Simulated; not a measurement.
The same ligand exchange along the group B, Al, Ga, In.

Calculated with an electronic-structure code (gas phase, PBE0-D4/def2-TZVP geometries, no zero-point term in ΔE). CCSD(T)/CBS adds triple-zeta CCSD(T) − MP2 to the extrapolated MP2 energy (def2 sets, frozen cores). This one scheme is used for every species. Elements past krypton have def2 core potentials. For Br, Ga, In outer-core shells are correlated without core-valence functions, which leaves a few kJ/mol of doubt a bond. Scalar relativity is left out up to krypton. Each species was taken in one conformer, which may not be the lowest.

Order these by ΔE at CCSD(T)/CBS, lowest first. (Best estimate.)
A. `C[S][In]([Cl])[Cl]` + HBr → `[Cl][In]([Cl])[Br]` + CH₃SH
B. `C[S][Ga]([Cl])[Cl]` + HBr → `[Cl][Ga]([Cl])[Br]` + CH₃SH
C. `CSB(Cl)Cl` + HBr → `ClB(Cl)Br` + CH₃SH
D. `C[S][Al]([Cl])[Cl]` + HBr → `[Cl][Al]([Cl])[Br]` + CH₃SH

D (-0.49 eV), A (-0.39 eV), B (-0.28 eV), C (+0.15 eV).

Largest T1 diagnostic: 0.013, for `C[S][In]([Cl])[Cl]`.

Wall times of runs on species here: PBE0-D4/def2-TZVP vibrational analysis (10 runs), 3.5 s to 4.3 min each. They ran on 2 to 4 threads of various AMD EPYC, Arm Neoverse and Intel Xeon processors (where recorded). Some shared hosts; development build.
